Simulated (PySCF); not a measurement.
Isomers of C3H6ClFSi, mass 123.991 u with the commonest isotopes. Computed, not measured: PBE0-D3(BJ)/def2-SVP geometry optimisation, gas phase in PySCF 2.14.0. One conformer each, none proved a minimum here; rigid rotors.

Task: Order these by dipole moment, largest first.
A. `[F:1][SiH2:2][CH2:3]/[CH:4]=[CH:5]\[Cl:6]` with F1–Si2–C3–C4 64°, Si2–C3–C4–C5 93°
B. `F[Si]1(Cl)CCC1`
C. `[CH2:1]=[C:2]([F:3])[SiH2:4][CH2:5][Cl:6]` with C1–C2–Si4–C5 122°, C2–Si4–C5–Cl6 178°
D. `[F:1][Si@@H:2]1[CH2:3][CH2:4][C@H:5]1[Cl:6]` with F1–Si2–C3–C4 -138°, Si2–C3–C4–C5 26°, C3–C4–C5–Cl6 -151°, F1–Si2–C5–C4 139°
E. `[CH2:1]=[CH:2][Si@:3]([CH3:4])([F:5])[Cl:6]` with C1–C2–Si3–C4 -57°

Result: E (2.64 D), B (2.38 D), D (2.15 D), C (1.70 D), A (1.01 D).

Task: Order these by rotational constant C, largest first.
A. `[F:1][Si@@H:2]1[CH2:3][CH2:4][C@H:5]1[Cl:6]` with F1–Si2–C3–C4 -138°, Si2–C3–C4–C5 26°, C3–C4–C5–Cl6 -151°, F1–Si2–C5–C4 139°
B. `[CH2:1]=[C:2]([F:3])[SiH2:4][CH2:5][Cl:6]` with C1–C2–Si4–C5 122°, C2–Si4–C5–Cl6 178°
C. `[CH2:1]=[CH:2][Si@:3]([CH3:4])([F:5])[Cl:6]` with C1–C2–Si3–C4 -57°
D. `F[Si]1(Cl)CCC1`
E. `[F:1][SiH2:2][CH2:3]/[CH:4]=[CH:5]\[Cl:6]` with F1–Si2–C3–C4 64°, Si2–C3–C4–C5 93°

Result: C (1536 MHz), D (1500 MHz), A (1181 MHz), E (947.0 MHz), B (855.1 MHz).

Task: Order these by out-of-plane moment Σ m c² = (Ia + Ib − Ic)/2, largest first.
A. `[F:1][SiH2:2][CH2:3]/[CH:4]=[CH:5]\[Cl:6]` with F1–Si2–C3–C4 64°, Si2–C3–C4–C5 93°
B. `F[Si]1(Cl)CCC1`
C. `[CH2:1]=[CH:2][Si@:3]([CH3:4])([F:5])[Cl:6]` with C1–C2–Si3–C4 -57°
D. `[CH2:1]=[C:2]([F:3])[SiH2:4][CH2:5][Cl:6]` with C1–C2–Si4–C5 122°, C2–Si4–C5–Cl6 178°
E. `[F:1][Si@@H:2]1[CH2:3][CH2:4][C@H:5]1[Cl:6]` with F1–Si2–C3–C4 -138°, Si2–C3–C4–C5 26°, C3–C4–C5–Cl6 -151°, F1–Si2–C5–C4 139°

Result: C (76.66 u·Å²), B (50.34 u·Å²), A (31.48 u·Å²), D (20.95 u·Å²), E (17.40 u·Å²).

```csv
SMILES,point group,Ia (u·Å²),Ib (u·Å²),Ic (u·Å²),κ,μa (D),μb (D),μc (D)
F[Si]1(Cl)CCC1,Cs,147.56,289.94,336.83,-0.75,2.12,1.07,0.01
F[SiH2]C/C=C\Cl,C1,100.45,496.18,533.67,-0.96,0.38,0.43,0.84
C=C[Si@](C)(F)Cl,C1,212.62,269.63,328.93,-0.20,2.14,0.13,1.54
C=C(F)[SiH2]CCl,C1,81.79,551.16,591.03,-0.98,1.30,0.63,0.90
F[Si@@H]1CC[C@H]1Cl,C1,141.22,321.42,427.84,-0.67,0.80,2.00,0.07
```

Timing: 5 timed runs behind this (PBE0-D3(BJ)/def2-SVP geometry optimisation; inputs of 12 atoms) took 39 to 88 s of wall time each (median 62 s), on one thread of Arm Neoverse N1 or Arm Neoverse V1. The hosts were shared with other jobs.
